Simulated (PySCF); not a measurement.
PySCF job for C2H9ClSi3, SMILES C1[Si@H]([SiH2]Cl)[SiH2]C1, PBE/def2-TZVP. Geometry optimised at B3LYP-D3(BJ)/def2-SVP. The structure was generated by enumeration; whether it is a known compound was not checked. One conformer was computed; it need not be the lowest.

```python
import numpy as np
from pyscf import gto, scf, dft, lo
from pyscf.data import radii

mol = gto.M(
    atom='''
    Cl    2.59606565    0.45471768    1.17960960
    Si    1.31821097   -1.01211267    0.40454490
    Si   -0.14311683    0.02794658   -1.09838368
    C    -1.77064821   -0.99312534   -1.30546787
    C    -2.54216073   -0.45081246   -0.06130900
    Si   -1.72916174    1.29025284    0.07546537
    H     0.55259439   -1.60640416    1.53857854
    H     2.16339429   -2.08157401   -0.20004523
    H     0.58536096    0.46629563   -2.32544366
    H    -1.69351956   -2.09136955   -1.35089554
    H    -2.26417833   -0.66365248   -2.23569484
    H    -2.26730494   -1.02773648    0.83816562
    H    -3.63893554   -0.49727741   -0.15435091
    H    -1.49876305    1.83648203    1.44402739
    H    -2.43796438    2.31344850   -0.74981575
    ''',
    basis='def2-TZVP',
    charge=0,
    spin=0,
    max_memory=1600,
    verbose=4,
)
mf = dft.RKS(mol, xc='pbe').density_fit(auxbasis='def2-universal-jkfit')
mf.grids.level = 3
mf.conv_tol = 1e-10
mf.max_cycle = 100
mf.kernel()
mf.analyze()

dm = mf.make_rdm1()
dma, dmb = (dm[0], dm[1]) if dm.ndim == 3 else (dm / 2, dm / 2)
S, Zs, sl = mol.intor('int1e_ovlp'), mol.atom_charges(), mol.aoslice_by_atom()[:, 2:]
def atom_sum(d, blocks=sl):
    return np.array([d[p0:p1].sum() for p0, p1 in blocks])
pop = {'Mulliken': (atom_sum(np.diag(dma @ S)), atom_sum(np.diag(dmb @ S)))}
for name, c in (('lowdin', lo.orth_ao(mol, 'lowdin', pre_orth_ao=None)), ('meta_lowdin', lo.orth_ao(mol, 'meta_lowdin'))):
    c = S @ c
    pop[name] = (atom_sum(np.diag(c.T @ dma @ c)), atom_sum(np.diag(c.T @ dmb @ c)))
orbo = mf.mo_coeff[:, mf.mo_occ > 0]
c = S @ lo.vec_lowdin(lo.iao.iao(mol, orbo), S)
ref = lo.iao.reference_mol(mol).aoslice_by_atom()[:, 2:]
pop['IAO'] = (atom_sum(np.diag(c.T @ dma @ c), ref), atom_sum(np.diag(c.T @ dmb @ c), ref))
for name, (a, b) in pop.items():
    print(name, 'charges', (Zs - a - b).round(4), 'spin', (a - b).round(4))
PS, RS = (dma + dmb) @ S, (dma - dmb) @ S
mayer = np.array([[(PS[a:b, c:d] * PS[c:d, a:b].T + RS[a:b, c:d] * RS[c:d, a:b].T).sum() for c, d in sl] for a, b in sl])
c = S @ lo.orth_ao(mol, 'lowdin', pre_orth_ao=None)
wa, wb = c.T @ dma @ c, c.T @ dmb @ c
wiberg = np.array([[2 * (wa[a:b, e:f]**2 + wb[a:b, e:f]**2).sum() for e, f in sl] for a, b in sl])
for i in range(mol.natm):
    for j in range(i):
        if max(mayer[i, j], wiberg[i, j]) > 0.1:
            print(f'bond order {mol.atom_symbol(j)}{j + 1}-{mol.atom_symbol(i)}{i + 1}: Mayer {mayer[i, j]:.3f}, Wiberg (Lowdin) {wiberg[i, j]:.3f}')
# multipoles about the centre of nuclear charge
Zn = np.array([gto.charge(mol.atom_pure_symbol(i)) for i in range(mol.natm)])
O = Zn @ mol.atom_coords() / Zn.sum()
R = mol.atom_coords() - O
with mol.with_common_orig(O):
    r, rr = mol.intor('int1e_r'), mol.intor('int1e_rr').reshape(3, 3, mol.nao, mol.nao)
dip = (Zs @ R - np.einsum('xij,ij->x', r, dma + dmb)) * 2.541746473
q2 = np.einsum('a,ax,ay->xy', Zs, R, R) - np.einsum('xyij,ij->xy', rr, dma + dmb)
quad = (1.5 * q2 - 0.5 * np.trace(q2) * np.eye(3)) * 1.3450342
print('dipole / D', dip.round(4), 'traceless quadrupole (Buckingham) / D A', quad.round(4))
# charges fitted to the electrostatic potential on shells of 1.4 to 2.0 van der Waals radii
rv = radii.VDW[Zn]
leb = dft.LebedevGrid.MakeAngularGrid(50)[:, :3]
pts = np.vstack([p for s in (1.4, 1.6, 1.8, 2.0) for i in range(mol.natm) for p in [mol.atom_coord(i) + s * rv[i] * leb]
                 for p in [p[(np.linalg.norm(p[:, None] - mol.atom_coords(), axis=2) >= s * rv - 1e-6).all(1)]]])
A = 1 / np.linalg.norm(pts[:, None] - mol.atom_coords(), axis=2)
V = A @ Zs - np.hstack([np.einsum('gij,ij->g', mol.intor('int1e_grids', grids=p), dma + dmb) for p in np.array_split(pts, 40)])
n = mol.natm
esp = np.linalg.solve(np.block([[A.T @ A, np.ones((n, 1))], [np.ones((1, n)), np.zeros((1, 1))]]), np.r_[A.T @ V, mol.charge])[:n]
print('ESP charges', esp.round(4))
```

Output:

```
[...]
MO #258 energy= 10.5676387912858   occ= 0
MO #259 energy= 10.6302763600743   occ= 0
MO #260 energy= 10.8590589894549   occ= 0
MO #261 energy= 11.025612453227    occ= 0
MO #262 energy= 21.9690847707383   occ= 0
MO #263 energy= 22.0216114058627   occ= 0
MO #264 energy= 24.6916044526117   occ= 0
 ** Mulliken pop on meta-lowdin orthogonal AOs  **
 ** Mulliken pop  **
pop of  0 Cl 1s           1.99999
pop of  0 Cl 2s           1.99964
pop of  0 Cl 3s           1.87049
pop of  0 Cl 4s           0.00118
pop of  0 Cl 5s           0.00020
pop of  0 Cl 2px          1.99988
pop of  0 Cl 2py          1.99988
pop of  0 Cl 2pz          1.99989
pop of  0 Cl 3px          1.78399
pop of  0 Cl 3py          1.73311
pop of  0 Cl 3pz          1.87695
pop of  0 Cl 4px          0.00193
pop of  0 Cl 4py          0.00211
pop of  0 Cl 4pz          0.00187
pop of  0 Cl 5px          0.00019
pop of  0 Cl 5py          0.00026
pop of  0 Cl 5pz          0.00015
pop of  0 Cl 6px          0.00012
pop of  0 Cl 6py          0.00014
pop of  0 Cl 6pz          0.00015
pop of  0 Cl 3dxy         0.00611
pop of  0 Cl 3dyz         0.00316
pop of  0 Cl 3dz^2        0.00213
pop of  0 Cl 3dxz         0.00285
pop of  0 Cl 3dx2-y2      0.00287
pop of  0 Cl 4dxy         0.00027
pop of  0 Cl 4dyz         0.00019
pop of  0 Cl 4dz^2        0.00022
pop of  0 Cl 4dxz         0.00018
pop of  0 Cl 4dx2-y2      0.00035
pop of  0 Cl 4f-3         0.00025
pop of  0 Cl 4f-2         0.00037
pop of  0 Cl 4f-1         0.00014
pop of  0 Cl 4f+0         0.00016
pop of  0 Cl 4f+1         0.00011
pop of  0 Cl 4f+2         0.00009
pop of  0 Cl 4f+3         0.00033
pop of  1 Si 1s           1.99998
pop of  1 Si 2s           1.99957
pop of  1 Si 3s           1.13063
pop of  1 Si 4s           0.00451
pop of  1 Si 5s           0.00024
pop of  1 Si 2px          1.99979
pop of  1 Si 2py          1.99978
pop of  1 Si 2pz          1.99979
pop of  1 Si 3px          0.78063
pop of  1 Si 3py          0.74505
pop of  1 Si 3pz          0.86067
pop of  1 Si 4px          0.00913
pop of  1 Si 4py          0.00971
pop of  1 Si 4pz          0.00918
pop of  1 Si 5px          0.00039
pop of  1 Si 5py          0.00046
pop of  1 Si 5pz          0.00040
pop of  1 Si 6px          0.00006
pop of  1 Si 6py          0.00006
pop of  1 Si 6pz          0.00006
pop of  1 Si 3dxy         0.00875
pop of  1 Si 3dyz         0.00821
pop of  1 Si 3dz^2        0.00460
pop of  1 Si 3dxz         0.00916
pop of  1 Si 3dx2-y2      0.00788
pop of  1 Si 4dxy         0.00256
pop of  1 Si 4dyz         0.00169
pop of  1 Si 4dz^2        0.00103
pop of  1 Si 4dxz         0.00189
pop of  1 Si 4dx2-y2      0.00050
pop of  1 Si 4f-3         0.00025
pop of  1 Si 4f-2         0.00204
pop of  1 Si 4f-1         0.00011
pop of  1 Si 4f+0         0.00020
pop of  1 Si 4f+1         0.00063
pop of  1 Si 4f+2         0.00028
pop of  1 Si 4f+3         0.00047
pop of  2 Si 1s           1.99998
pop of  2 Si 2s           1.99957
pop of  2 Si 3s           1.15204
pop of  2 Si 4s           0.00227
pop of  2 Si 5s           0.00029
pop of  2 Si 2px          1.99978
pop of  2 Si 2py          1.99978
pop of  2 Si 2pz          1.99978
pop of  2 Si 3px          0.81872
pop of  2 Si 3py          0.86636
pop of  2 Si 3pz          0.89299
pop of  2 Si 4px          0.00600
pop of  2 Si 4py          0.00421
pop of  2 Si 4pz          0.00455
pop of  2 Si 5px          0.00033
pop of  2 Si 5py          0.00045
pop of  2 Si 5pz          0.00025
pop of  2 Si 6px          0.00008
pop of  2 Si 6py          0.00006
pop of  2 Si 6pz          0.00006
pop of  2 Si 3dxy         0.00634
pop of  2 Si 3dyz         0.00597
pop of  2 Si 3dz^2        0.00313
pop of  2 Si 3dxz         0.00622
pop of  2 Si 3dx2-y2      0.00296
pop of  2 Si 4dxy         0.00140
pop of  2 Si 4dyz         0.00069
pop of  2 Si 4dz^2        0.00124
pop of  2 Si 4dxz         0.00240
pop of  2 Si 4dx2-y2      0.00056
pop of  2 Si 4f-3         0.00040
pop of  2 Si 4f-2         0.00114
pop of  2 Si 4f-1         0.00016
pop of  2 Si 4f+0         0.00022
pop of  2 Si 4f+1         0.00054
pop of  2 Si 4f+2         0.00029
pop of  2 Si 4f+3         0.00030
pop of  3 C 1s            1.99985
pop of  3 C 2s            1.06645
pop of  3 C 3s            0.00148
pop of  3 C 4s            0.00151
pop of  3 C 5s            0.00013
pop of  3 C 2px           1.13897
pop of  3 C 2py           1.12662
pop of  3 C 2pz           1.05798
pop of  3 C 3px           0.00172
pop of  3 C 3py           0.00165
pop of  3 C 3pz           0.00195
pop of  3 C 4px           0.00031
pop of  3 C 4py           0.00062
pop of  3 C 4pz           0.00036
pop of  3 C 3dxy          0.00065
pop of  3 C 3dyz          0.00143
pop of  3 C 3dz^2         0.00064
pop of  3 C 3dxz          0.00039
pop of  3 C 3dx2-y2       0.00057
pop of  3 C 4dxy          0.00017
pop of  3 C 4dyz          0.00011
pop of  3 C 4dz^2         0.00023
pop of  3 C 4dxz          0.00041
pop of  3 C 4dx2-y2       0.00044
pop of  3 C 4f-3          0.00056
pop of  3 C 4f-2          0.00006
pop of  3 C 4f-1          0.00031
pop of  3 C 4f+0          0.00006
pop of  3 C 4f+1          0.00060
pop of  3 C 4f+2          0.00004
pop of  3 C 4f+3          0.00002
pop of  4 C 1s            1.99985
pop of  4 C 2s            1.06697
pop of  4 C 3s            0.00147
pop of  4 C 4s            0.00173
pop of  4 C 5s            0.00015
pop of  4 C 2px           1.11226
pop of  4 C 2py           1.16648
pop of  4 C 2pz           1.05533
pop of  4 C 3px           0.00171
pop of  4 C 3py           0.00175
pop of  4 C 3pz           0.00165
pop of  4 C 4px           0.00042
pop of  4 C 4py           0.00030
pop of  4 C 4pz           0.00036
pop of  4 C 3dxy          0.00071
pop of  4 C 3dyz          0.00042
pop of  4 C 3dz^2         0.00065
pop of  4 C 3dxz          0.00137
pop of  4 C 3dx2-y2       0.00062
pop of  4 C 4dxy          0.00021
pop of  4 C 4dyz          0.00041
pop of  4 C 4dz^2         0.00021
pop of  4 C 4dxz          0.00014
pop of  4 C 4dx2-y2       0.00042
pop of  4 C 4f-3          0.00006
pop of  4 C 4f-2          0.00004
pop of  4 C 4f-1          0.00054
pop of  4 C 4f+0          0.00002
pop of  4 C 4f+1          0.00034
pop of  4 C 4f+2          0.00013
pop of  4 C 4f+3          0.00053
pop of  5 Si 1s           1.99998
pop of  5 Si 2s           1.99956
pop of  5 Si 3s           1.12980
pop of  5 Si 4s           0.00279
pop of  5 Si 5s           0.00028
pop of  5 Si 2px          1.99978
pop of  5 Si 2py          1.99978
pop of  5 Si 2pz          1.99978
pop of  5 Si 3px          0.83881
pop of  5 Si 3py          0.77973
pop of  5 Si 3pz          0.87116
pop of  5 Si 4px          0.00458
pop of  5 Si 4py          0.00640
pop of  5 Si 4pz          0.00627
pop of  5 Si 5px          0.00042
pop of  5 Si 5py          0.00053
pop of  5 Si 5pz          0.00043
pop of  5 Si 6px          0.00006
pop of  5 Si 6py          0.00009
pop of  5 Si 6pz          0.00007
pop of  5 Si 3dxy         0.00490
pop of  5 Si 3dyz         0.00531
pop of  5 Si 3dz^2        0.00457
pop of  5 Si 3dxz         0.00433
pop of  5 Si 3dx2-y2      0.00447
pop of  5 Si 4dxy         0.00159
pop of  5 Si 4dyz         0.00235
pop of  5 Si 4dz^2        0.00162
pop of  5 Si 4dxz         0.00068
pop of  5 Si 4dx2-y2      0.00047
pop of  5 Si 4f-3         0.00008
pop of  5 Si 4f-2         0.00056
pop of  5 Si 4f-1         0.00045
pop of  5 Si 4f+0         0.00047
pop of  5 Si 4f+1         0.00014
pop of  5 Si 4f+2         0.00019
pop of  5 Si 4f+3         0.00034
pop of  6 H 1s            1.06508
pop of  6 H 2s            0.00345
pop of  6 H 3s            0.00087
pop of  6 H 2px           0.00080
pop of  6 H 2py           0.00050
pop of  6 H 2pz           0.00227
pop of  7 H 1s            1.05959
pop of  7 H 2s            0.00387
pop of  7 H 3s            0.00082
pop of  7 H 2px           0.00142
pop of  7 H 2py           0.00157
pop of  7 H 2pz           0.00058
pop of  8 H 1s            1.04668
pop of  8 H 2s            0.00344
pop of  8 H 3s            0.00044
pop of  8 H 2px           0.00065
pop of  8 H 2py           0.00025
pop of  8 H 2pz           0.00180
pop of  9 H 1s            0.87299
pop of  9 H 2s            0.00358
pop of  9 H 3s            0.00245
pop of  9 H 2px           0.00019
pop of  9 H 2py           0.00051
pop of  9 H 2pz           0.00011
pop of  10 H 1s           0.86750
pop of  10 H 2s           0.00363
pop of  10 H 3s           0.00243
pop of  10 H 2px          0.00029
pop of  10 H 2py          0.00013
pop of  10 H 2pz          0.00044
pop of  11 H 1s           0.86933
pop of  11 H 2s           0.00345
pop of  11 H 3s           0.00241
pop of  11 H 2px          0.00011
pop of  11 H 2py          0.00033
pop of  11 H 2pz          0.00043
pop of  12 H 1s           0.86889
pop of  12 H 2s           0.00357
pop of  12 H 3s           0.00247
pop of  12 H 2px          0.00049
pop of  12 H 2py          0.00018
pop of  12 H 2pz          0.00012
pop of  13 H 1s           1.05757
pop of  13 H 2s           0.00339
pop of  13 H 3s           0.00047
pop of  13 H 2px          0.00010
pop of  13 H 2py          0.00040
pop of  13 H 2pz          0.00250
pop of  14 H 1s           1.05888
pop of  14 H 2s           0.00309
pop of  14 H 3s           0.00044
pop of  14 H 2px          0.00069
pop of  14 H 2py          0.00130
pop of  14 H 2pz          0.00093
 [note: PySCF takes these on meta-Lowdin orbitals]
 ** Mulliken atomic charges  **
charge of    0Cl =     -0.29190
charge of    1Si =      0.39968
charge of    2Si =      0.21848
charge of    3C =     -0.40629
charge of    4C =     -0.41726
charge of    5Si =      0.32716
charge of    6H =     -0.07296
charge of    7H =     -0.06785
charge of    8H =     -0.05326
charge of    9H =      0.12017
charge of   10H =      0.12557
charge of   11H =      0.12394
charge of   12H =      0.12428
charge of   13H =     -0.06444
charge of   14H =     -0.06533
Dipole moment(X, Y, Z, Debye): -1.76277, -1.08351, -0.85780
Mulliken charges [-0.2367  0.2256  0.0557 -0.2772 -0.2972  0.0969 -0.016  -0.0123 -0.0103
  0.1225  0.1241  0.128   0.1231 -0.0111 -0.015 ] spin [0. 0. 0. 0. 0. 0. 0. 0. 0. 0. 0. 0. 0. 0. 0.]
lowdin charges [ 0.1835 -0.1371  0.1007 -0.3789 -0.3892  0.197  -0.0275 -0.0302 -0.0167
  0.1283  0.1455  0.1441  0.1298 -0.0267 -0.0225] spin [0. 0. 0. 0. 0. 0. 0. 0. 0. 0. 0. 0. 0. 0. 0.]
meta_lowdin charges [-0.2919  0.3997  0.2185 -0.4063 -0.4173  0.3272 -0.073  -0.0679 -0.0533
  0.1202  0.1256  0.1239  0.1243 -0.0644 -0.0653] spin [0. 0. 0. 0. 0. 0. 0. 0. 0. 0. 0. 0. 0. 0. 0.]
IAO charges [-0.3136  0.4833  0.2778 -0.5085 -0.5215  0.4284 -0.102  -0.0952 -0.0755
  0.1485  0.1537  0.1519  0.1527 -0.0898 -0.0903] spin [0. 0. 0. 0. 0. 0. 0. 0. 0. 0. 0. 0. 0. 0. 0.]
bond order Cl1-Si2: Mayer 1.130, Wiberg (Lowdin) 1.799
bond order Si2-Si3: Mayer 0.940, Wiberg (Lowdin) 1.108
bond order Si3-C4: Mayer 0.944, Wiberg (Lowdin) 1.088
bond order Si3-C5: Mayer 0.029, Wiberg (Lowdin) 0.283
bond order C4-C5: Mayer 0.955, Wiberg (Lowdin) 1.231
bond order Si2-Si6: Mayer 0.031, Wiberg (Lowdin) 0.112
bond order Si3-Si6: Mayer 0.960, Wiberg (Lowdin) 1.037
bond order C4-Si6: Mayer 0.020, Wiberg (Lowdin) 0.275
bond order C5-Si6: Mayer 0.971, Wiberg (Lowdin) 1.114
bond order Si2-H7: Mayer 0.917, Wiberg (Lowdin) 0.937
bond order Si2-H8: Mayer 0.912, Wiberg (Lowdin) 0.941
bond order Si3-H9: Mayer 0.921, Wiberg (Lowdin) 0.904
bond order C4-H10: Mayer 0.934, Wiberg (Lowdin) 0.873
bond order C4-H11: Mayer 0.935, Wiberg (Lowdin) 0.848
bond order C5-H12: Mayer 0.941, Wiberg (Lowdin) 0.850
bond order C5-H13: Mayer 0.931, Wiberg (Lowdin) 0.871
bond order Si6-H14: Mayer 0.931, Wiberg (Lowdin) 0.940
bond order Si6-H15: Mayer 0.927, Wiberg (Lowdin) 0.925
dipole / D [-1.7628 -1.0835 -0.8578] traceless quadrupole (Buckingham) / D A [[-1.7772  0.1827 -1.5919]
 [ 0.1827  1.5206  0.0418]
 [-1.5919  0.0418  0.2566]]
ESP charges [-0.139   0.0405  0.1987 -0.3373 -0.0702  0.0312  0.009   0.0019 -0.0548
  0.1146  0.1272  0.0627  0.0609 -0.023  -0.0223]
```

The calculation finished and met its thresholds.

Cost: around 90 core-seconds (rough).
